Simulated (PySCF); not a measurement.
## ²⁹Si chemical shifts

[PySCF: geometry: GFN2-xTB; PBE0/pcSseg-1 with gauge-including orbitals; rapidly exchanging positions averaged; a single conformation; no relativistic terms; no solvent model]

Shieldings were converted by a linear fit to measured shifts: ²⁹Si: δ = 279.94 − 0.822σ (rms 8.9 ppm, 72 shifts, 25.8 ppm with the 6 outliers that the fit left out vs TMS, solution or neat liquid). Occasional misses reach two or three times the rms, and more in compound classes unlike the fitted ones.

Q: Give the ²⁹Si shifts of `CCS[Si]([SiH3])([SiH3])[SiH3]`, `[SiH3]C[C@H]([SiH3])[SiH2]S[SiH3]`, `C[C@@H]1N[Si@@H](N[SiH3])O[SiH2]1`, `CN(C=O)[SiH2]N([SiH3])[SiH3]`, `NC(=O)[SiH2]N([SiH3])C[SiH3]`.

A: 
| compound | environment | δ (ppm) |
| --- | --- | --- |
| [CH3:1][CH2:2][S:3][Si:4]([SiH3:5])([SiH3:6])[SiH3:7] | Si4: silicon bonded to S, 3 Si | -61.5 |
| [CH3:1][CH2:2][S:3][Si:4]([SiH3:5])([SiH3:6])[SiH3:7] | Si5/6/7: silicon bonded to Si, 3 H (×3) | -89.7 |
| [SiH3:1][CH2:2][C@H:3]([SiH3:4])[SiH2:5][S:6][SiH3:7] | Si5: silicon bonded to C, S, 2 H | -27.4 |
| [SiH3:1][CH2:2][C@H:3]([SiH3:4])[SiH2:5][S:6][SiH3:7] | Si7: silicon bonded to S, 3 H | -55.7 |
| [SiH3:1][CH2:2][C@H:3]([SiH3:4])[SiH2:5][S:6][SiH3:7] | Si4: silicon bonded to C, 3 H | -56.4 |
| [SiH3:1][CH2:2][C@H:3]([SiH3:4])[SiH2:5][S:6][SiH3:7] | Si1: silicon bonded to C, 3 H | -65.7 |
| [CH3:1][C@@H:2]1[NH:3][Si@@H:4]([NH:5][SiH3:6])[O:7][SiH2:8]1 | Si8: silicon bonded to C, O, 2 H, in a 5-membered ring | -13.9 |
| [CH3:1][C@@H:2]1[NH:3][Si@@H:4]([NH:5][SiH3:6])[O:7][SiH2:8]1 | Si4: silicon bonded to 2 N, O, H, in a 5-membered ring | -29.6 |
| [CH3:1][C@@H:2]1[NH:3][Si@@H:4]([NH:5][SiH3:6])[O:7][SiH2:8]1 | Si6: silicon bonded to N, 3 H | -57.9 |
| [CH3:1][N:2]([CH:3]=[O:4])[SiH2:5][N:6]([SiH3:7])[SiH3:8] | Si5: silicon bonded to 2 N, 2 H | -40.0 |
| [CH3:1][N:2]([CH:3]=[O:4])[SiH2:5][N:6]([SiH3:7])[SiH3:8] | Si7/8: silicon bonded to N, 3 H (×2) | -43.3 |
| [NH2:1][C:2](=[O:3])[SiH2:4][N:5]([SiH3:6])[CH2:7][SiH3:8] | Si6: silicon bonded to N, 3 H | -46.0 |
| [NH2:1][C:2](=[O:3])[SiH2:4][N:5]([SiH3:6])[CH2:7][SiH3:8] | Si4: silicon bonded to C, N, 2 H | -56.1 |
| [NH2:1][C:2](=[O:3])[SiH2:4][N:5]([SiH3:6])[CH2:7][SiH3:8] | Si8: silicon bonded to C, 3 H | -75.8 |

Q: Order these by ²⁹Si shift, lowest first.
A. C#C[C@@H]1C[C@]12C[C@H]2S[SiH3]
B. CC#C[SiH]1OCCO1
C. C[Si](C)(C)CP=C=CF

A: A (-54.0 ppm, silicon bonded to S, 3 H), B (-28.4 ppm, silicon bonded to C, 2 O, H, in a 5-membered ring), C (-6.1 ppm, silicon bonded to 4 C).

Cost: 8 timed runs behind this (PBE0/pcSseg-1 NMR shielding; inputs of 16 to 21 atoms) needed 25 s to 1.7 min of wall time each (median 55 s), on one thread of various Arm Neoverse processors. The hosts were shared with other jobs.
